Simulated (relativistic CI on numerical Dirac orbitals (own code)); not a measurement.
# Sensitivity of the levels of Bh XXXVII to α and to the nuclear radius

Calculated at this level of theory: Dirac-Coulomb-Breit CI, orbitals from a KLI potential per configuration, derivatives by finite differences, unscaled Slater integrals, QED left out (own radial code, finite nucleus).

Configuration list (outside the closed core [Kr] 4d10 4f14): 5s2.5p6.5d3, 5s2.5p6.5d2.5f, 5s2.5p5.5d4, 5s2.5p6.5d.5f2, 5s2.5p6.5d2.6s, 5s.5p6.5d4, 5s2.5p6.5d.5f.6s, 5s2.5p6.5d2.6p. Levels of other configurations are missing.

With x = (α/α₀)² − 1 an excitation energy changes as ω = ω₀ + qx; K = 2q/ω₀ is the relative enhancement. Terms are leading LS components, so labels can repeat. The field-shift factor is F = δν/δ⟨r²⟩ for the transition from the lowest level.

Lowest level 5s2.5p6.5d3 4F_3/2.

| Level | ω₀ (cm⁻¹) | q (cm⁻¹) | F (GHz/fm²) |
| --- | --- | --- | --- |
| 5s2.5p6.5d3 4F_5/2 | 221415 | 247700 | 65 |
| 5s2.5p6.5d3 4P_3/2 | 234623 | 245800 | 64.6 |
| 5s2.5p6.5d3 4P_1/2 | 248412 | 246600 | 64.7 |
| 5s2.5p6.5d3 2G_7/2 | 249892 | 249300 | 66.2 |
| 5s2.5p6.5d3 2H_9/2 | 250866 | 246200 | 67.7 |
| 5s2.5p6.5d3 2D_5/2 | 307639 | 253500 | 68.3 |
| 5s2.5p6.5d3 4F_7/2 | 465401 | 493800 | 132 |
| 5s2.5p6.5d3 4F_9/2 | 480041 | 495900 | 134 |
| 5s2.5p6.5d3 4P_3/2 | 487105 | 495300 | 130 |
| 5s2.5p6.5d3 2P_1/2 | 494909 | 495200 | 134 |
| 5s2.5p6.5d3 4P_5/2 | 497023 | 492600 | 126 |
| 5s2.5p6.5d3 2H_11/2 | 505983 | 494500 | 137 |
| 5s2.5p6.5d3 2D_5/2 | 522172 | 498800 | 130 |
| 5s2.5p6.5d3 2F_7/2 | 523865 | 493900 | 132 |
| 5s2.5p6.5d3 2D_3/2 | 571067 | 498000 | 138 |
| 5s2.5p6.5d3 2G_9/2 | 722510 | 743500 | 199 |
| 5s2.5p6.5d3 2P_3/2 | 752063 | 742000 | 199 |
| 5s2.5p6.5d3 2D_5/2 | 777075 | 740100 | 202 |
| 5s2.5p5.5d4 4P°_3/2 | 1205783 | 86020 | 160 |
| 5s2.5p5.5d4 4D°_5/2 | 1404065 | 333600 | 224 |
| 5s2.5p5.5d4 4P°_1/2 | 1428408 | 334000 | 218 |
| 5s2.5p5.5d4 4D°_7/2 | 1431703 | 335300 | 226 |
| 5s2.5p5.5d4 2D°_3/2 | 1433537 | 329400 | 224 |

At this charge energies of transitions that change n are usually good to better than 1 %, and those within a shell (Δn = 0) to a few per cent. Terms inside the open d or f shell come out 10 to 20 % too wide with unscaled integrals.

Q: Which transition from the lowest level has the largest |K|?

A: 5s2.5p6.5d3 4F_5/2 at 221415 cm⁻¹, K = 2.24.
